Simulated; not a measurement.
A nucleus of charge 88.2 with 88 electrons, 88 electrons, occupied as [Rn] 7s2.

Calculated with a radial shooting solver on a logarithmic mesh with Libxc functionals: scalar-relativistic Kohn-Sham, PBE, spin-polarised, spherical densities, point nucleus.

Energy parts (Ry):
| part | energy |
|---|---|
| total | -50238.1749 |
| kinetic | 58178.4430 |
| electron-nucleus | -126429.6291 |
| Hartree | 18888.8600 |
| exchange-correlation | -875.8488 |

Orbitals (lengths in bohr, moments of r in powers of bohr):
orbital  occ.  eigenvalue (Ry)   <1/r>      <r>
1s          2        -7703.897   114.3  0.01450
2s          2        -1417.138   26.88  0.06096
2p          6        -1192.650   22.89  0.05624
3s          2        -351.9726   9.933   0.1572
3p          6        -288.9794   8.800   0.1606
3d         10        -230.9233   8.204   0.1459
4s          2        -86.64924   4.315   0.3425
4p          6        -66.05022   3.829   0.3674
4d         10        -44.16463   3.456   0.3828
4f         14        -20.53227   3.100   0.3859
5s          2        -18.20857   1.903   0.7279
5p          6        -12.05088   1.642   0.8213
5d         10         -5.33843   1.332   0.9885
6s          2         -2.74488  0.7876    1.657
6p          6         -1.36096  0.6211    2.066
7s          2         -0.32000  0.2753    4.528

The highest occupied level is 7s at -4.354 eV. The density falls to 0.001 e/bohr^3 at r = 5.44 bohr.

The run behind this needed 0.36 s (wall time) on one thread (processor not recorded).
